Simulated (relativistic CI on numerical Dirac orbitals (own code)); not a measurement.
Ts⁸⁵⁺: what numerical and physical settings do to a radial Dirac CI calculation

Reference input:

```
atom Ts  Z=117  charge=85  electrons=32
nucleus A=294  rms_radius_fm=6.1289
hamiltonian dirac-coulomb  breit=on  qed=on  c_scale=1
orbitals kli  potential=per-configuration
slater_scale 1
correlation none
mixing on
grid step=0.0125 r_max=2
scf mixing=0.4 start=green max_iterations=150 tolerance=2e-08 node_fill=0.05
configurations
  [Ar] 3d10 4s2 4p2
  [Ar] 3d10 4s2 4p 4d
  [Ar] 3d10 4s 4p3
  [Ar] 3d10 4s2 4d2
  [Ar] 3d10 4s2 4p 4f
end
```

Computed lowest total energy -45728.58495 Ha, first excitation 10019253.2 cm⁻¹, 50 SCF steps. Runs with settings changed; * marks those that are bad on purpose:

| Changed | Outcome | Lowest level | ΔE (Ha) | First excitation (cm⁻¹) | SCF steps | Message |
| --- | --- | --- | --- | --- | --- | --- |
| QED terms off, grid step 0.006 | converged | 4s2 4p2 3P_0 | -66 | 10022453.7 | 50 |  |
| QED terms off, iteration limit 20, node fill of the KLI weights 0.01 | converged | 4s2 4p2 3P_0 | -66 | 10021961.9 | 50 |  |
| iteration limit 30 | converged | 4s2 4p2 3P_0 | 0 | 10019253.2 | 50 |  |
| QED terms off, node fill of the KLI weights 0, end of the grid at 1.0 bohr | not converged |  |  |  | 10 | orbital 4p3/2 not found |
| node fill of the KLI weights 50 * | converged | 4s2 4p2 3P_0 | -0.369 | 10040697.4 | 50 |  |
| iteration limit 4 * | not converged |  |  |  | 4 | SCF of 1s2 2s2 2p6 3s2 3p6 3d10 4s2 4p2 did not converge |
